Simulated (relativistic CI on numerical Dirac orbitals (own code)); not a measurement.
Radial Dirac CI calculation of Pa III.

Command:

```sh
python run_levels.py task.json out
```

Input:

```
atom Pa  Z=91  charge=2  electrons=89
nucleus A=231  rms_radius_fm=5.6995
hamiltonian dirac-coulomb  breit=on  qed=on  c_scale=1
orbitals kli  potential=per-configuration
slater_scale 1
correlation none
mixing on
grid step=0.0125 r_max=86.5
scf mixing=0.4 start=green max_iterations=96 tolerance=2e-08 node_fill=50
configurations
  [Rn] 5f2 6d
  [Rn] 5f 6d2
end
```

Output:

```
SCF 1: [Rn] 5f2 6d
 iter      energy (Ha)   residual   last orbital (Ha)
    1    -27232.735688   3.50e+00     -1.05009
    2    -27271.989156   1.19e+00     -0.59434
    3    -27271.303561   4.33e-01     -0.57743
    4    -27271.848848   2.01e-01     -0.60002
    5    -27271.448356   4.29e-02     -0.60408
    6    -27271.385039   1.46e-02     -0.60518
    7    -27271.353329   7.14e-03     -0.60512
    8    -27271.332715   1.22e-03     -0.60538
    9    -27271.332567   9.89e-05     -0.60579
   10    -27271.332176   6.94e-05     -0.60589
   11    -27271.332253   1.64e-05     -0.60600
   12    -27271.332219   2.55e-06     -0.60598
   13    -27271.332220   5.50e-07     -0.60598
   14    -27271.332221   2.35e-07     -0.60598
   15    -27271.332222   3.77e-08     -0.60598
   16    -27271.332222   1.37e-08     -0.60598
SCF 2: [Rn] 5f 6d2
 iter      energy (Ha)   residual   last orbital (Ha)
    1    -27234.760518   3.39e+00     -1.05009
    2    -27271.974867   1.20e+00     -0.61281
    3    -27271.525685   4.40e-01     -0.61422
    4    -27271.666478   2.65e-01     -0.62839
    5    -27271.407464   3.56e-02     -0.64947
    6    -27271.399773   2.40e-02     -0.65261
    7    -27271.350994   3.73e-03     -0.66077
    8    -27271.350456   3.60e-03     -0.66091
    9    -27271.338178   1.47e-04     -0.66428
   10    -27271.337515   4.68e-05     -0.66442
   11    -27271.337357   2.05e-05     -0.66444
   12    -27271.337405   3.26e-06     -0.66444
   13    -27271.337406   6.83e-07     -0.66444
   14    -27271.337404   7.82e-08     -0.66444
   15    -27271.337404   2.17e-08     -0.66444
   16    -27271.337404   3.19e-08     -0.66444
   17    -27271.337404   1.77e-08     -0.66444
orbital energies (Ha): 5d5/2 -3.4587  6s -2.0888  6p1/2 -1.4964  6p3/2 -1.2226  5f5/2 -0.5314  5f7/2 -0.5147  6d3/2 -0.6230  6d5/2 -0.6060
configuration averages (Ha): Dirac-Coulomb, Breit, QED
  5f2 6d                      -27271.332222   35.663748   25.235304
  5f 6d2                      -27271.337404   35.665720   25.235690
levels: no., configuration, term, J, E (cm-1), weight
   1 5f2 6d                 4K   11/2             0.0  0.69
   2 5f 6d2                 4H*  7/2           3392.6  0.70
   3 5f2 6d                 4G   5/2           3817.4  0.62
   4 5f 6d2                 4I*  9/2           4856.7  0.78
   5 5f2 6d                 4H   7/2           5217.0  0.71
   6 5f2 6d                 4I   9/2           5707.8  0.74
   7 5f2 6d                 4K   13/2          6836.5  0.87
   8 5f2 6d                 2H   9/2           7281.8  0.73
   9 5f2 6d                 2H   11/2          7537.9  0.34
  10 5f 6d2                 4H*  9/2           8167.5  0.73
  11 5f 6d2                 4D*  1/2           8873.3  0.50
  12 5f2 6d                 4G   7/2           8889.0  0.77
  13 5f 6d2                 4I*  11/2          9926.7  0.87
  14 5f2 6d                 4H   9/2          10680.5  0.80
lowest total energy -27210.559279 Ha
end: converged
```

Against the reference input this run has: node fill of the KLI weights 50. The reference run ends at -27212.258340 Ha with Breit and QED terms. The iteration limit was 96 against 150. This setting is bad on purpose; its numbers may not be properties of the ion.

With so few configurations and no correlation, terms lie too far apart (by 10 to 50 % or more near neutrality), their order can be wrong, and levels of other configurations are missing. Terms and fine structure of an open d or f shell near neutrality can be off by tens of per cent either way. Levels that differ in their count of f electrons can be misplaced by tens of thousands of cm⁻¹.
